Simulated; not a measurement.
Program: an electronic-structure code.

Input file:

```yaml
crystal:
  periodic: [false, false, false]
  atoms:
    - { symbol: Si, position_ang: [0.186566, -0.028957, -0.048395] }
    - { symbol: Cl, position_ang: [0.390354, -0.066678, 2.027891] }
    - { symbol: F, position_ang: [1.699004, -0.035517, -0.611927] }
    - { symbol: Si, position_ang: [-1.008479, 1.830055, -0.79099] }
    - { symbol: H, position_ang: [-2.289409, 1.386012, -1.401637] }
    - { symbol: H, position_ang: [-1.232782, 2.73814, 0.367875] }
    - { symbol: H, position_ang: [-0.16833, 2.528149, -1.810143] }
    - { symbol: F, position_ang: [-0.451659, -1.445015, -0.47365] }
    - { symbol: F, position_ang: [-2.477147, 0.171083, 1.139377] }
    - { symbol: H, position_ang: [-1.915418, 0.075328, 1.879698] }
basis:
  gaussian: { orbitals: def2-SVP }
hamiltonian:
  xc: r2scan
  dispersion: d4
neb:
  order_check: false
  images: 9
  f_tol: 0.05
  max_iterations: 8
  initial_path: linear
  final_atoms:
    - { symbol: Si, position_ang: [-0.1764218, -0.29462123, -0.40847926] }
    - { symbol: Cl, position_ang: [-1.38625045, 1.26585354, 2.7345254] }
    - { symbol: F, position_ang: [1.37029146, -0.34992391, 0.02884738] }
    - { symbol: Si, position_ang: [-0.9434586, 1.87295312, -0.77834257] }
    - { symbol: H, position_ang: [-2.41351013, 1.91232528, -0.54077795] }
    - { symbol: H, position_ang: [-0.21666988, 2.82947777, 0.09744789] }
    - { symbol: H, position_ang: [-0.65756861, 2.17174622, -2.21333933] }
    - { symbol: F, position_ang: [-0.32731711, -1.1966396, -1.73311145] }
    - { symbol: F, position_ang: [-0.99458878, -1.09933022, 0.74308063] }
    - { symbol: H, position_ang: [-1.52180609, 0.04075901, 2.34824826] }
  relax_end_points: true
```

Launched with:

```bash
$ dft run input.yaml --threads 4 --pin off --max-ram 5120MiB --backend cpu --events-out ev --progress --plain --runs-dir out
```

**Question.** What happens when this is run?

**Answer.** The input was rejected before any iteration.

```
Error: invalid value for `basis.gaussian`: such a run doesn't read neb.relax_end_points; remove what it names
```

Time and hardware: the r2SCAN-D4/def2-SVP path search behind this (10 atoms in its input) lasted 0.03 s of wall time on 4 threads of Arm Neoverse V1. The host was shared, and the program was a development build.
